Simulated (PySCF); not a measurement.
Geometries of 2 isomers of C6H6F3P, from PBE0-D3(BJ)/def2-SVP geometry optimisation, gas phase in PySCF. One conformer each, no zero-point energy, no frequencies.

Question: Which isomer lies lower at this level?
A.
```xyz
16
angstrom
F     -1.605   -0.717   -1.746
C     -1.969   -0.302   -0.534
F     -2.678   -1.284    0.033
F     -2.793    0.739   -0.696
C     -0.768    0.074    0.323
C     -0.040    1.244   -0.286
C      1.277    1.453   -0.207
P      2.417    0.400    0.735
C      1.418   -1.117    0.724
C      0.091   -1.137    0.574
H     -1.220    0.395    1.284
H     -0.668    1.971   -0.810
H      1.701    2.353   -0.665
H      3.324    0.067   -0.321
H      1.944   -2.055    0.931
H     -0.444   -2.088    0.657
```
B.
```xyz
16
angstrom
C     -1.856   -1.539   -0.039
C     -2.068   -0.257   -0.340
P     -0.793    0.959   -0.800
C      0.695    0.178   -0.284
C      1.767   -0.355   -0.060
C      3.045   -0.979    0.219
C     -1.034    2.128    0.673
F     -0.954    1.547    1.867
F     -0.128    3.104    0.638
F     -2.249    2.684    0.578
H     -2.692   -2.220    0.141
H     -0.843   -1.946    0.041
H     -3.089    0.134   -0.424
H      3.228   -1.819   -0.468
H      3.866   -0.256    0.090
H      3.087   -1.364    1.250
```

Answer: A. That is `FC(F)(F)C1C=CPC=C1`, 43.5 kcal/mol below the other.

```csv
SMILES,atoms numbered as above,E (Eh),relative (kcal/mol),relative (kJ/mol),dipole (D)
FC(F)(F)C1C=CPC=C1,[F:1][C:2]([F:3])([F:4])[CH:5]1[CH:6]=[CH:7][PH:8][CH:9]=[CH:10]1,-871.93274,0.0,0.0,1.23
C=CP(C#CC)C(F)(F)F,[CH2:1]=[CH:2][P:3]([C:4]#[C:5][CH3:6])[C:7]([F:8])([F:9])[F:10],-871.86346,43.5,181.9,3.12
```

As drawn, the higher has a C≡C bond, which the lower lacks.

Of two timed runs behind this (PBE0-D3(BJ)/def2-SVP geometry optimisation; inputs of 16 atoms), the shorter took 2.3 min of wall time and the longer 2.6 min, on one thread of Arm Neoverse V2. The hosts were shared, so the times are rough.
